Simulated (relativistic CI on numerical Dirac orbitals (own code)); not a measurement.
**Db7+: sensitivity of the levels to the model**

Base calculation: Dirac-Coulomb-Breit CI, orbitals from a KLI potential per configuration, model QED (radiative potential, 1s self-energy scaled to tabulated hydrogen-like ionisation energies), unscaled Slater integrals.

Configuration list (outside the closed core [Xe] 4f14): 5d10 5f12 6s2 6p6, 5d10 5f13 6s2 6p5, 5d10 5f12 6s2 6p5 6d, 5d10 5f11 6s2 6p6 6d, 5d10 5f11 6s2 6p6 7s, 5d10 5f11 6s2 6p6 5g, 5d10 5f12 6s2 6p5 7s, 5d10 5f13 6s 6p6, 5d10 5f12 6s 6p6 6d, 5d10 5f11 6s2 6p6 7p, 5d10 5f12 6s2 6p5 6g, 5d10 5f12 6s 6p6 6f, 5d10 5f11 6s2 6p6 7d, 5d10 5f11 6s2 6p6 8s, 5d10 5f12 6s2 6p5 7d, 5d9 5f13 6s2 6p6, 5d10 5f11 6s2 6p6 9s, 5d10 5f13 6p6 6d, 5d10 5f14 6p6, 5d10 5f14 6p5 6d, 5d10 5f14 6p5 7s. Double excitations out of closed p, d and f shells are left out; levels of such configurations are missing from the list, as are those of other unlisted configurations, and high levels can miss mixing partners.

Variants: (1) valence Slater integrals scaled by 0.9; (2) one mean potential for all configurations; (3) only the first configuration. Shifts of the energy above 5d10 5f12 6s2 6p6 3H_6, in cm⁻¹, for the lowest level and the first level of each name with at least 55 % of one term (blank where a level changes its place among those of its configuration and J or its character, or is not in the variant):

```tsv
Level	Base	Δ(1)	Δ(2)	Δ(3)
5d10 5f12 6s2 6p6 3H_6	0.0	0.0	0.0	0.0
5d10 5f12 6s2 6p6 3F_4	3422.7	-273.1	+194.0	+1849.0
5d10 5f12 6s2 6p6 3H_5	25090.0	+45.1	+149.4	-5.4
5d10 5f12 6s2 6p6 3F_3	29789.2	-129.2	+894.5	+2420.1
5d10 5f13 6s2 6p5 3F_4	34071.8	-202.8	+2836.2	
5d10 5f13 6s2 6p5 3G_5	34968.0	-206.1	+3321.0	
5d10 5f12 6s2 6p6 3P_0	46462.8	-4057.0	-49.4	+742.9
5d10 5f12 6s2 6p6 1I_6	53230.4	-2847.3	+83.8	+369.4
5d10 5f12 6s2 6p6 3H_4	53817.9	-143.4	+450.9	+1237.8
5d10 5f13 6s2 6p5 3F_3	56570.6	-96.7	+2523.4	
5d10 5f12 6s2 6p6 3P_1	57515.3	-3121.6	+87.9	+618.4
5d10 5f13 6s2 6p5 3D_1	71287.6	-1454.8	+2739.3	
5d10 5f12 6s2 6p6 1S_0	111766.8	-6441.5	+140.4	+953.3
5d10 5f13 6s2 6p5 3D_3	254541.8	-2010.7	+174.0
```

At this charge configurations can still be misplaced by up to about 7 % of their energy. Terms inside the open d or f shell come out 10 to 20 % too wide with unscaled integrals. Levels and lines within the n = 5 or 6 shells can be off by up to 10 % or somewhat more, and those that change n by about 2 %, since core polarisation is missing. Levels that differ in their count of f electrons can be misplaced by several ten thousand cm⁻¹, since the correlation energy of f electrons is missing or only estimated; rates across such gaps can be off by orders of magnitude.

Ionisation energy from the two ground configurations alone: base 123.51 eV; valence Slater integrals scaled by 0.9 123.739 eV. The NIST ASD value (theoretical) is 126 eV.

LS names give the leading component of a level, which can be under half, so a name can repeat, a term be missing and a line seem to break the LS rules.

Time and hardware: 4 timed runs behind this needed 0.12 to 7.2 s of wall time each, on one thread of Intel Xeon 6975P-C (Granite Rapids). The hosts were shared with other jobs.
